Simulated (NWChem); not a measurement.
```json
[
 {"": "A", "SMILES": "C[S][Al]([F])[Cl]", "formula": "CH3AlClFS", "geometry optimised at": "PBE0/def2-SVP"},
 {"": "B", "SMILES": "O[SiH]", "formula": "SiH2O, singlet", "geometry optimised at": "PBE-D3(BJ)/def2-SVP"},
 {"": "C", "SMILES": "O1B(C=O)OC1", "formula": "C2H3BO3", "geometry optimised at": "PBE0/def2-SVP"},
 {"": "D", "SMILES": "B(Cl)(SC)O", "formula": "CH4BClOS", "geometry optimised at": "B3LYP/6-31G* (spherical d)"}
]
```

Question: Rank by static isotropic polarisability, lowest first, as NWChem gives it at B3LYP/6-31+G*. Flexible species stand in one conformer each, which need not be the lowest.

Answer: B (32.3 bohr³), C (42.5 bohr³), D (60.1 bohr³), A (63.9 bohr³)
